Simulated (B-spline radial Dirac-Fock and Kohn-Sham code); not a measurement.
# X-ray scattering factor of Pr³⁷⁺

System: Pr³⁷⁺, configuration [Ar] 3d4.

Input of the calculation (task.json; shells as n, l, electrons):

```json
{"items": [{
  "Z": 59,
  "q": 37,
  "cfg": [[1, 0, 2], [2, 0, 2], [2, 1, 6], [3, 0, 2], [3, 1, 6], [3, 2, 4]],
  "A": 141,
  "rrms": 4.8919,
  "do": ["scatter"],
  "s": [0.0, 0.07, 0.08, 0.11, 0.13, 0.17, 0.21, 0.26, 0.33, 0.41, 0.51, 0.64, 0.8, 1.0, 1.26, 1.58, 1.97, 2.47, 3.1, 3.88, 4.86, 6.09, 7.63],
  "pz": [0, 0.1, 0.2, 0.3, 0.4, 0.5, 0.6, 0.8, 1.0, 1.2, 1.4, 1.6, 1.8, 2.0, 2.5, 3.0, 4.0, 5.0, 7.0, 10.0, 15.0, 20.0, 30.0, 40.0, 60.0, 100.0],
  "hv_scatter": [5000, 8047.8, 10000, 17479.3, 20000, 100000, 500000, 1000000]
}]}
```

Run with: `python xray_run.py task.json out`

The computed values come from a radial B-spline solver: relativistic Hartree-Fock (Dirac-Fock) wave functions, averaged over the configuration. f₀ is the Fourier transform of the spherical electron density, S the Waller-Hartree incoherent function, and s = sin θ/λ.

```csv
s (Å⁻¹),f₀,S
0,22.000,0.000
0.07,21.967,0.031
0.08,21.957,0.041
0.11,21.919,0.077
0.13,21.887,0.107
0.17,21.808,0.183
0.21,21.707,0.277
0.26,21.554,0.422
0.33,21.287,0.672
0.41,20.914,1.019
0.51,20.353,1.535
0.64,19.488,2.318
0.8,18.260,3.404
1,16.570,4.855
1.26,14.312,6.732
1.58,11.746,8.827
1.97,9.258,10.926
2.47,7.177,12.954
3.1,5.768,14.787
3.88,4.744,16.437
4.86,3.664,17.942
6.09,2.553,19.178
7.63,1.730,20.066
```

f₀ starts at the number of electrons, 22, and has fallen to half at s ≈ 1.70 Å⁻¹. The sum of ⟨r²⟩ over the electrons is 0.9095 bohr².
